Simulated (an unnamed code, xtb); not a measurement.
One start, two levels: GeCl4 (intended: SMILES [Cl][Ge]([Cl])([Cl])[Cl]), all coordinates scaled by 0.88.

```xyz
5

Cl     1.0034    -1.5056    -0.4833
Ge     0.0000    -0.0003    -0.0020
Cl     0.3026     1.3788    -1.2315
Cl    -1.8183    -0.4413     0.0107
Cl     0.5122     0.5683     1.7062
```
Charge 0, spin multiplicity 1.

With GFN2-xTB as run in xtb 6.7.1 the first stationary point (minimum) lies 62.2 kcal/mol below the start; the intended bonds are there; point group Td.

**Question.** What does PBE0/def2-TZVP, restricted (unnamed code) give from the same start?

**Answer.** The same connectivity: the first stationary point (minimum) lies 85.7 kcal/mol below the start; the intended bonds are there; point group Td.
Distances (Å): Cl1–Ge2 2.117, Ge2–Cl3 2.117, Ge2–Cl4 2.117, Ge2–Cl5 2.117; angles (°): Cl1–Ge2–Cl3 109.5, Cl1–Ge2–Cl4 109.5, Cl1–Ge2–Cl5 109.5, Cl3–Ge2–Cl4 109.5, Cl3–Ge2–Cl5 109.5, Cl4–Ge2–Cl5 109.5.  Bonds are judged by distance (1.2 times the sum of covalent radii, 1.32 for bridging hydrogen, 1.5 where pieces are held stiffly; atoms across a flat four-ring of two O, N, S or halogen bridges, and doubly bridged s-block atoms, are not joined).
